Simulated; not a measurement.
A nudged elastic band was laid between two geometries of BClFH$_{3}$O (7 atoms, charge 0, multiplicity 1).

All numbers below come from RKS PBE-D4/def2-SVP.

```json
{
  "movable images": "7",
  "climbing image": "yes",
  "spring": "5.0 eV/Å²",
  "optimiser": "quadratic models (default)",
  "start path": "through a guess of the saddle point",
  "force threshold": "0.03 eV/Å",
  "iteration limit": "60",
  "end points": "relaxed"
}
```

Initial state:

```xyz
7
Properties=species:S:1:pos:R:3
B 0.036 -0.009 0.099
H -0.016 0.574 1.172
F 1.168 0.094 -0.631
Cl -1.528 0.064 -0.904
O -0.006 -1.669 0.565
H -0.770 -1.983 0.024
H -0.309 -1.694 1.497
```

Final state:

```xyz
7
Properties=species:S:1:pos:R:3
B 0.103 -0.480 -0.870
H -0.561 -0.368 2.930
F 1.247 0.042 -1.297
Cl -1.424 0.287 -1.354
O 0.147 -1.579 -0.078
H -0.741 -1.884 0.181
H -0.196 -0.639 2.310
```

(1) Which bonds break or form, and what moves?

(2) Give the energies along the band, and the barrier.

(3) What is the geometry of the highest image?

(4) What are the harmonic wavenumbers there?

The band took 22 iterations and of the order of 4 core-minutes.

Results:

(1) Bonds broken: B1–H2, O5–H7. Bonds formed: H2–H7. BClFH3O becomes BClFHO + H2.

(2) The forces met the threshold. The highest image is number 2 of 0 to 8, 85.6 kJ/mol above the first end and 159.9 kJ/mol above the last; the last end lies 74.3 kJ/mol below the first. A vibrational analysis at the climbing image gives one clearly imaginary mode, 1230i cm⁻¹: a first-order saddle point. The orbitals stay closed-shell, which can raise the energy where a bond breaks towards radicals; this wasn't checked here.

| image | path coordinate (Å) | energy (kJ/mol) | B1–H2 (Å) | O5–H7 (Å) | H2–H7 (Å) |
| --- | --- | --- | --- | --- | --- |
| 0 | 0.00 | 0.0 | 1.22 | 0.98 | 2.31 |
| 1 | 0.55 | 21.0 | 1.24 | 0.99 | 1.68 |
| 2 | 1.09 | 85.6 | 1.39 | 1.27 | 1.06 |
| 3 | 1.63 | -6.1 | 1.82 | 1.79 | 0.80 |
| 4 | 2.16 | -60.3 | 2.33 | 2.27 | 0.77 |
| 5 | 2.70 | -71.8 | 2.80 | 2.66 | 0.77 |
| 6 | 3.23 | -73.5 | 3.21 | 2.79 | 0.77 |
| 7 | 3.76 | -74.1 | 3.55 | 2.63 | 0.77 |
| 8 | 4.30 | -74.3 | 3.86 | 2.59 | 0.77 |

(3) 
```xyz
7
Properties=species:S:1:pos:R:3:forces:R:3
B -0.011 -0.269 0.006 0.00 0.00 0.00
H -0.132 0.148 1.324 0.00 0.00 0.00
F 1.162 0.172 -0.482 0.00 0.00 0.00
Cl -1.530 0.188 -0.866 0.00 0.00 0.00
O 0.037 -1.773 0.389 0.00 0.00 0.00
H -0.822 -2.175 0.144 0.00 0.00 0.00
H -0.129 -0.913 1.308 0.00 0.00 0.00
```

(4) 1230i, 279, 339, 417, 487, 689, 820, 938, 955, 1171, 1249, 1319, 1956, 2026, 3667 cm⁻¹.

The run took 3.9 min on 1 thread of Arm Neoverse V2 (shared host), peak memory 0.15 GiB.
